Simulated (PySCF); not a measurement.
Job file and geometry (Å, from GFN2-xTB) of an NMR shielding run on `InChI=1S/C3H11NSSi2/c6-4-7-5-3-1-2-3/h3-4H,1-2,7H2,6H3`, PySCF 2.14.0, density-fitted response routines, GIAO PBE0/pcSseg-1 NMR shielding, non-relativistic, gas phase; density fitting, a coarse starting grid and PySCF grid level 2 are the driver's defaults:

```
$ OMP_NUM_THREADS=1 python probes_run.py task.json out

{"job": {"kind": "nmr", "xc": "PBE0", "basis": "pcSseg-1"}, "charge": 0, "multiplicity": 1}
Si     3.887415     0.500823    -0.602006
N      2.369579     0.006635     0.072558
Si     0.851710    -0.086987    -0.720673
S     -0.537658    -0.540352     0.844467
C     -2.002669    -0.766298    -0.172070
C     -3.334713    -0.398837     0.396777
C     -2.731252     0.430879    -0.694645
H      4.025540     1.959688    -0.560267
H      3.874596     0.040302    -1.987265
H      4.919326    -0.141938     0.208171
H      2.350728    -0.113251     1.072663
H      0.823007    -1.175635    -1.695765
H      0.456352     1.172198    -1.350793
H     -1.928623    -1.646509    -0.795811
H     -3.351611     0.015060     1.392942
H     -4.178719    -1.032652     0.168568
H     -2.348588     1.404664    -0.430563
H     -3.153181     0.378527    -1.687463
```

Task: What does the program print?

Result: 
```
coarse grid: 16016 points
cycle   1  E = -1152.1415014098  dE =  7.228e-01  |g| = 4.978e-01  |ddm| = 3.851e+00
cycle   2  E = -1152.1024621632  dE =  3.904e-02  |g| = 6.574e-01  |ddm| = 1.032e+00
cycle   3  E = -1152.1977233350  dE = -9.526e-02  |g| = 7.009e-02  |ddm| = 6.294e-01
cycle   4  E = -1152.1986852968  dE = -9.620e-04  |g| = 3.067e-02  |ddm| = 1.012e-01
cycle   5  E = -1152.1989079941  dE = -2.227e-04  |g| = 5.765e-03  |ddm| = 3.635e-02
cycle   6  E = -1152.1989150530  dE = -7.059e-06  |g| = 2.381e-03  |ddm| = 8.844e-03
final grid: 139312 points
cycle   7  E = -1152.2386315977  dE = -2.400e-05  |g| = 1.112e-02  |ddm| = 2.863e-02
cycle   8  E = -1152.2386048237  dE =  2.677e-05  |g| = 1.525e-02  |ddm| = 2.475e-02
cycle   9  E = -1152.2386614877  dE = -5.666e-05  |g| = 6.969e-04  |ddm| = 1.471e-02
cycle  10  E = -1152.2386615837  dE = -9.609e-08  |g| = 2.362e-04  |ddm| = 8.981e-04
cycle  11  E = -1152.2386615972  dE = -1.347e-08  |g| = 4.212e-05  |ddm| = 2.611e-04
cycle  12  E = -1152.2386615976  dE = -4.025e-10  |g| = 9.930e-06  |ddm| = 5.520e-05
converged SCF energy = -1152.2386615976

GIAO shielding tensors (ppm)
atom      isotropic    diamagn.    paramagn.     s11        s22        s33       span
  0 Si     405.746     878.782    -473.037    362.434    389.837    464.966    102.532
  1 N      272.950     327.165     -54.215    240.525    275.760    302.567     62.042
  2 Si     371.941     882.249    -510.307    333.360    361.236    421.228     87.868
  3 S      629.499    1061.441    -431.943    459.454    522.975    906.068    446.614
  4 C      174.872     250.637     -75.764    146.650    155.877    222.090     75.440
  5 C      178.314     258.099     -79.785    144.089    176.764    214.090     70.001
  6 C      174.813     252.453     -77.641    134.135    176.384    213.918     79.783
  7 H       26.895      28.005      -1.110     22.888     25.153     32.646      9.758
  8 H       27.043      28.257      -1.213     23.559     25.849     31.721      8.163
  9 H       26.942      27.349      -0.407     23.081     25.129     32.615      9.534
 10 H       32.223      34.894      -2.671     21.653     32.130     42.886     21.233
 11 H       26.380      31.838      -5.458     22.576     25.720     30.844      8.268
 12 H       26.322      32.373      -6.051     21.812     26.582     30.572      8.760
 13 H       30.000      32.090      -2.090     21.600     28.388     40.013     18.412
 14 H       31.138      32.200      -1.062     24.829     29.121     39.464     14.636
 15 H       30.910      30.205       0.705     24.768     26.306     41.655     16.887
 16 H       31.344      31.813      -0.469     26.041     29.063     38.928     12.887
 17 H       30.942      30.480       0.462     25.571     26.063     41.191     15.620
```

Task: Turn these shieldings into chemical shifts. δ = σ(ref) − σ, references computed at the same level: TMS for ²⁹Si (σref 349.16), ¹³C (σref 186.93), ¹H (σref 31.72); NH3 for ¹⁵N (σref 267.73); CS2 for ³³S (σref 503.73).

Result: Averaging equivalent atoms: Si 2: -22.8; Si 0: -56.6; N 1: -5.2; S 3: -126; C 4: 12.1; C 5/6: 10.4; H 11/12: 5.37; H 7/8/9: 4.76; H 13: 1.72; H 15/17: 0.79; H 14/16: 0.48; H 10: -0.51 ppm. Experimental scales use liquid or dissolved standards, which lie at an offset from isolated NH3 (liquid NH3: subtract about 20 ppm).

Size and cost of the density-fitted run: 195 basis functions, 43 s wall time on 1 thread of an Arm Neoverse V1, shared host; peak memory 0.86 GiB.
